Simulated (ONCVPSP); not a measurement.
**Building the ONCV potential for silver (PBE, scalar-relativistic).**

```
Element                 : silver
Generator               : ONCVPSP 4.0.1
Type                    : optimised norm-conserving Vanderbilt (ONCV)
Functional              : PBE
Relativity              : scalar-relativistic
Frozen core             : [Ar] 3d10
Valence charge          : 19
Reference configuration : 4s2 4p6 4d10 5s0.5 5p0.5
Partial waves           : 4s+5s: rc 1.60 bohr, ncon 4, nbas 8, qcut 8 1/bohr, 2 projectors; 4p+5p: rc 1.55 bohr, ncon 3, nbas 6, qcut 8.8 1/bohr, 2 projectors; 4d: rc 2.00 bohr, ncon 4, nbas 8, qcut 6.7 1/bohr, local
Local potential         : the d channel
Core correction         : Teter function fitted to the true core (icmod 2), fcfact 0.5
```

(1) Does the generator finish with these settings?

Answers

(1) No. ONCVPSP 4.0.1 stopped with "test_data: rc < rc(lloc) for l = 0. Not allowed.": the input breaks a rule of the program: no channel may have a smaller radius than the local channel.

Run time: the ONCVPSP run behind this lasted 0.01 s of wall time on one thread (processor not recorded).
